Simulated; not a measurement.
`N[Si](O)([SiH3])Cl` + HCl → `N[Si]([SiH3])(Cl)Cl` + H₂O at 600 K and 1 bar (ligand exchange at the Si–O bond).

Gas-phase electronic energies from the program, PBE0-D4/def2-TZVP geometries. CCSD(T)/CBS is the MP2 limit (def2-TZVPP, def2-QZVPP) plus CCSD(T) − MP2 in def2-TZVPP, frozen cores. This one scheme is used for every species. Each species was taken in one conformer, which may not be the lowest.

```
              species  CCSD(T)/CBS energy (Eh)  H − E (kJ/mol)  S (J/(mol·K))
 `N[Si](O)([SiH3])Cl`              -1171.56069           252.6          510.2
                  HCl               -460.38127            35.4          207.2
`N[Si]([SiH3])(Cl)Cl`              -1555.56297           216.5          495.7
                  H₂O                -76.37941            76.8          212.8
```

H − E and S are ideal-gas, rigid-rotor, harmonic terms from PBE0-D4/def2-TZVP, for one conformer and one mirror image of each species. 1 Eh = 2625.50 kJ/mol, R = 8.31446 J/(mol·K).

**Question.** By hand: ΔE, ΔH, ΔS and ΔG.

**Answer.** ΔE = (-1555.56297) + (-76.37941) − (-1171.56069) − (-460.38127) = -0.00042 Eh = -1.1 kJ/mol. Δ(H − E) = 216.5 + 76.8 − 252.6 − 35.4 = 5.3, so ΔH = 4.2 kJ/mol. ΔS = 495.7 + 212.8 − 510.2 − 207.2 = -8.9 J/(mol·K). ΔG = 4.2 − 600 × (-8.9)/1000 = 9.5 kJ/mol.

**Question.** By hand: the equilibrium constant, and the temperature at which ΔG would vanish if ΔH and ΔS stayed fixed.

**Answer.** log₁₀ K = −ΔG/(RT ln 10) = -0.8. ΔH and −TΔS have one sign here, so there is no such temperature. One of them is within its doubt of zero, so this could turn.

TΔS isn't small against ΔH here. A doubt of 5 kJ/mol in ΔE shifts log₁₀ K by 0.4 here. Other conformers and mirror images would add mixing entropy, several J/(mol·K) or more a flexible species. Modes under 60 cm⁻¹, often nearly free rotors, make the harmonic entropy too high. These are equilibria of isolated gas molecules and say nothing of rates. Largest T1 diagnostic: 0.012 (customary marks: 0.02 for closed shells, 0.045 for open ones).

Wall-clock times of runs on species here (2 to 11 atoms): CCSD(T)/def2-QZVPP single point (2 runs), 0.95 to 1.4 s each on 2 threads; PBE0-D4/def2-TZVPP single point (4 runs), 0.2 to 4.9 s each on 2 to 4 threads; MP2/def2-QZVPP single point (2 runs), 24 to 34 s each on 4 threads; PBE0-D4/def2-TZVP relaxation (4 runs), 0.65 s to 2.2 min each on 2 to 4 threads; CCSD(T)/def2-TZVPP single point (4 runs), 0.25 s to 3.8 min each on 2 to 4 threads; PBE0-D4/def2-TZVP vibrational analysis (4 runs), 0.8 s to 3.1 min each on 2 to 4 threads. The processor was Arm Neoverse V1 (where recorded). Some hosts were shared with other jobs. The program was a development build.
